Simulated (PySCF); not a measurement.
**Bonding in `CC[Si@H]([SiH3])OC(=O)OC`**

Species: C₄H₁₂O₃Si₂.
Numbering: `[CH3:1][CH2:2][Si@H:3]([SiH3:4])[O:5][C:6](=[O:7])[O:8][CH3:9]` (hydrogens: H10, H11, H12 on C1; H13, H14 on C2; H15 on Si3; H16, H17, H18 on Si4; H19, H20, H21 on C9)

Structure used (GFN2-xTB), in Å, numbered top down from 1:
```xyz
21
C4H12O3Si2 angstrom
C     -3.388   -1.007    0.036
C     -1.944   -1.261   -0.373
Si    -0.741   -0.173    0.619
Si    -0.749    2.107    0.240
O      0.742   -0.810    0.109
C      1.825   -0.095    0.144
O      1.876    1.071    0.443
O      2.884   -0.824   -0.200
C      4.134   -0.146   -0.222
H     -3.528   -1.225    1.092
H     -3.655    0.033   -0.129
H     -4.073   -1.632   -0.534
H     -1.841   -1.068   -1.443
H     -1.710   -2.317   -0.227
H     -0.765   -0.610    2.027
H     -0.144    2.887    1.316
H     -2.148    2.566    0.136
H     -0.128    2.481   -1.034
H      4.262    0.448    0.684
H      4.893   -0.922   -0.287
H      4.189    0.514   -1.090
```

Bond orders from the PBE0/pcSseg-1 density (PySCF). One conformer (not necessarily the lowest) at the GFN2-xTB geometry, without solvent, vibrations or thermal averaging.

(1) How far do the computed orders between heavy atoms stray from the drawn ones?

(2) Give the Mayer order of every bond, beside its length.

Answers

(1) The largest departure is 0.218, at Si3–O5 (drawn single, 0.782). Drawn single, order above 1.12: O5–C6 (1.128) and C6–O8 (1.121). Drawn single, order below 0.88: Si3–O5 (0.782) and O8–C9 (0.871).

(2) 
| bond | drawn as | length (Å) | Mayer order |
| --- | --- | --- | --- |
| C1–C2 | single | 1.523 | 1.048 |
| C2–Si3 | single | 1.902 | 0.924 |
| Si3–Si4 | single | 2.311 | 0.916 |
| Si3–O5 | single | 1.692 | 0.782 |
| O5–C6 | single | 1.299 | 1.128 |
| C6–O7 | double | 1.205 | 1.823 |
| C6–O8 | single | 1.331 | 1.121 |
| O8–C9 | single | 1.422 | 0.871 |
| C1–H10 | single | 1.087 | 0.965 |
| C1–H11 | single | 1.087 | 0.964 |
| C1–H12 | single | 1.088 | 0.967 |
| C2–H13 | single | 1.092 | 0.943 |
| C2–H14 | single | 1.092 | 0.943 |
| Si3–H15 | single | 1.475 | 0.925 |
| Si4–H16 | single | 1.460 | 0.938 |
| Si4–H17 | single | 1.476 | 0.904 |
| Si4–H18 | single | 1.466 | 0.933 |
| C9–H19 | single | 1.091 | 0.962 |
| C9–H20 | single | 1.087 | 0.970 |
| C9–H21 | single | 1.092 | 0.968 |

Bonds between the same two heavy elements. C–O: lowest O8–C9 (0.871, 1.422 Å), highest C6–O7 (1.823, 1.205 Å).

Sum the orders of all bonds at each heavy atom with more than one neighbour and set the sums beside the valence in the SMILES.

C1 3.944 (drawn 4), C2 3.858 (drawn 4), Si3 3.547 (drawn 4), Si4 3.691 (drawn 4), O5 1.910 (drawn 2), C6 4.072 (drawn 4), O8 1.992 (drawn 2), C9 3.771 (drawn 4). Orders between atoms that aren't bonded are not in these sums.

For a closed shell the Mayer order of atoms A and B is Σ (PS)μν (PS)νμ over the basis functions μ on A and ν on B, with P the density and S the overlap matrix.

These values come from a run that also computed NMR shieldings. On an Intel Xeon Platinum 8488C with one thread, on a shared host, this took 66 s of wall time and 1.1 GiB of memory at its peak.
